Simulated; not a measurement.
Reactions of C₃H₆BrN, SMILES `CC(=N)CBr`.

Computed with an electronic-structure code on PBE0-D4/def2-TZVP structures; ΔE is electronic, products minus reactants. CCSD(T)/CBS adds triple-zeta CCSD(T) − MP2 to the extrapolated MP2 energy (def2 sets, frozen cores). This one scheme is used for every species, atoms too. Open shells (•) are unrestricted, without spin–orbit coupling. Spin–orbit coupling would lower the free atoms: a little for C; clearly for Br. def2 core potentials past Kr. Bonds to Br, I are less sure, by a few kJ/mol each and by 10 to 20 or more in all where they break to atoms, as the def2 sets lack core-valence functions. Scalar relativity is left out up to krypton. Each species was taken in one conformer, which may not be the lowest.

(1) Order these by ΔE at CCSD(T)/CBS, lowest first. (Estimate.)
A. `CC(=N)CBr` + H₂O → `N=C(O)CBr` + CH₄
B. `CC(=N)CBr` → Br• + 3 C• + 6 H• + N•
C. `CC(=N)CBr` + HI → `BrCI` + `CC=N`
D. `CC(=N)CBr` + HCl → `CC(=N)CCl` + HBr
E. `CC(=N)CBr` + H–F → `FCBr` + `CC=N`
F. `CC(=N)CBr` + `BO` → `CC(=N)BO` + `CBr`

Largest T1 diagnostic: 0.014, for `BO`.

## Answers

(1) F (-0.24 eV), A (-0.14 eV), D (+0.12 eV), C (+0.41 eV), E (+0.83 eV), B (+43.62 eV).

Wall-clock times of runs on species here (2 to 11 atoms): PBE0-D4/def2-TZVP vibrational analysis (11 runs), 0.8 to 32 s each on 2 threads; PBE0-D4/def2-TZVP relaxation (15 runs), 0.65 to 48 s each on 2 to 4 threads. They ran on various AMD EPYC and Arm Neoverse processors (where recorded). Some hosts were shared, and the program was a development build.
